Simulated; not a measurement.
Job for the program: R-B3LYP-D3(BJ)/def2-TZVP on H2O (SMILES O).

Input:
```yaml
crystal:
  periodic: [false, false, false]
  atoms:
    - {symbol: O, position_ang: [0.00000000, -0.00000000, 0.39750000]}
    - {symbol: H, position_ang: [0.00000000, 0.76320000, -0.19880000]}
    - {symbol: H, position_ang: [0.00000000, -0.76320000, -0.19880000]}
basis:
  gaussian:
    orbitals: def2-TZVP
hamiltonian:
  xc: b3lyp
  dispersion: d3bj
relax: {f_tol: 0.004, max_steps: 120}
scf: {lower_state_search: off}
```

It printed:

```
WARN dft: RAYON_NUM_THREADS=4 ignored (pool sized by the plan → 4); use --threads N
Functional definition: B3LYP
these checks for a lower state are left out or cut short: stability, starts, cluster_reference, orbital_swaps, neighbouring_geometries, increment
integrals: 0.00 GiB planned
239 factors; their error is unknown
mean field: 0.08 GiB planned
mean field evaluation 1: about -2076.1204 eV, gradient 5.4e1 eV
mean field evaluation 2: about -2068.0811 eV, gradient 8.6e1 eV
mean field evaluation 4: about -2080.6596 eV, gradient 2.5e-1 eV
mean field evaluation 8: about -2080.6617 eV, gradient 2.7e-3 eV
mean field -2080.66171611 eV, -76.4629077438 hartree, gradient 4.3e-6 eV, S^2 0.000000; 0 other end points of the search recorded, 0 dependent functions left out
the calculation of the forces begins
reference -2080.66185361 eV, -76.4629127968 hartree; 5, 5 occupied and 38, 38 virtual orbitals, 239 factors
relax step   1: F+E_penalty+E_count = -2080.67733270 eV  Δ(F+E_penalty+E_count) = +0.000e0 eV  max|allowed force component| = 4.367e-1 eV/Å  Δτ_max = 0.0000 Å  (13 SCF iters, accepted)
these checks for a lower state are left out or cut short: stability, starts, cluster_reference, orbital_swaps, neighbouring_geometries, increment
integrals: 0.00 GiB planned
239 factors; their error is unknown
mean field: 0.08 GiB planned
mean field evaluation 16: about -2080.6610 eV, gradient 4.9e-1 eV
mean field -2080.66350872 eV, -76.4629736209 hartree, gradient 1.2e-6 eV, S^2 0.000000; 0 other end points of the search recorded, 0 dependent functions left out
the calculation of the forces begins
reference -2080.66364556 eV, -76.4629786498 hartree; 5, 5 occupied and 38, 38 virtual orbitals, 239 factors
relax step   2: F+E_penalty+E_count = -2080.67912459 eV  Δ(F+E_penalty+E_count) = -1.792e-3 eV  max|allowed force component| = 1.820e-1 eV/Å  Δτ_max = 0.0036 Å  (19 SCF iters, accepted)
these checks for a lower state are left out or cut short: stability, starts, cluster_reference, orbital_swaps, neighbouring_geometries, increment
integrals: 0.00 GiB planned
239 factors; their error is unknown
mean field: 0.08 GiB planned
mean field -2080.66401127 eV, -76.4629920894 hartree, gradient 1.2e-6 eV, S^2 0.000000; 0 other end points of the search recorded, 0 dependent functions left out
the calculation of the forces begins
reference -2080.66414765 eV, -76.4629971012 hartree; 5, 5 occupied and 38, 38 virtual orbitals, 239 factors
relax step   3: F+E_penalty+E_count = -2080.67962618 eV  Δ(F+E_penalty+E_count) = -5.016e-4 eV  max|allowed force component| = 1.540e-2 eV/Å  Δτ_max = 0.0037 Å  (19 SCF iters, accepted)
these checks for a lower state are left out or cut short: stability, starts, cluster_reference, orbital_swaps, neighbouring_geometries, increment
integrals: 0.00 GiB planned
239 factors; their error is unknown
mean field: 0.08 GiB planned
mean field evaluation 32: about -2080.6618 eV, gradient 2.6e-1 eV
mean field -2080.66402695 eV, -76.4629926657 hartree, gradient 1.2e-6 eV, S^2 0.000000; 0 other end points of the search recorded, 0 dependent functions left out
the calculation of the forces begins
reference -2080.66416331 eV, -76.4629976769 hartree; 5, 5 occupied and 38, 38 virtual orbitals, 239 factors
relax step   4: F+E_penalty+E_count = -2080.67964164 eV  Δ(F+E_penalty+E_count) = -1.546e-5 eV  max|allowed force component| = 4.637e-4 eV/Å  Δτ_max = 0.0009 Å  (19 SCF iters, accepted)
Total energy: -2080.67977800 eV, -76.4635715061 hartree
Atom 0 at    -0.000000     0.000000     0.389611 Å, force    -0.000000     0.000000    -0.000141 eV/Å
Atom 1 at     0.000000     0.764986    -0.194856 Å, force     0.000000     0.000464     0.000070 eV/Å
Atom 2 at     0.000000    -0.764986    -0.194856 Å, force    -0.000000    -0.000464     0.000070 eV/Å
Dipole moment:    -0.000000    -0.000000    -0.429653 e Å
Checks for a lower state left out: stability, starts, cluster_reference, orbital_swaps, neighbouring_geometries, increment
```

Self-consistency was reached.

Cost: roughly 1.3 core-seconds.
